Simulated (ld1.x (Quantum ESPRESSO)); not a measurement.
# Debugging a pseudopotential input (Co, ld1.x (Quantum ESPRESSO) 7.5)

Command:

```bash
ld1.x < Co.in > Co.out
```

Input:

```
&input
   title='Co', zed=27., rel=1, dft='REVPBE', iswitch=3,
   config='[Ar] 3d7 4s0 4p0',
   nld=3, rlderiv=1.70, eminld=-4.0, emaxld=5.0, deld=0.02
 /
 &inputp
   pseudotype=2, zval=1.0, tm=.true., lloc=2,
   nlcc=.false.,
   file_pseudopw='Co.UPF', file_wfcaegen='ae.wfc', file_wfcncgen='nc.wfc', file_beta='beta', file_chi='chi'
 /
3
4S  1  0   0.00   0.00  1.55  1.55  0.0
4P  2  1   0.00   0.00  0.80  0.80  0.0
3D  3  2   7.00   0.00  1.45  1.45  0.0
 &test
   configts(1)='3d7 4s0 4p0'
 /
```

This is an input that runs to its end, with one change: valence charge typed as zval=1.0. The unchanged file is no sound one. Note: ghost states, extra bound levels that the all-electron valence spectrum of the same l lacks: s at -164.7 eV, p at -78.8 eV. A true bound ghost makes a file unfit for plane-wave use. The 4p radius (0.80 bohr) lies inside the outermost node of the all-electron wave (1.03 bohr), which a nodeless pseudo-wave cannot match soundly.

Task: How does the run end?

Result: The program refuses the input: "ld1_readin: supplied (  1.00) and calculated (  9.00) valence charge do not match".

```
Program LD1 v.7.5

 %%%%%%%%%%%%%%%%%%%%%%%%%%%%%%%%%%%%%%%%%%%%%%%%%%%%%%%%%%%%%%%%%%%%%%%%%%%%%%
     Error in routine ld1_readin (1):
     supplied (  1.00) and calculated (  9.00) valence charge do not match
 %%%%%%%%%%%%%%%%%%%%%%%%%%%%%%%%%%%%%%%%%%%%%%%%%%%%%%%%%%%%%%%%%%%%%%%%%%%%%%

     stopping ...
```
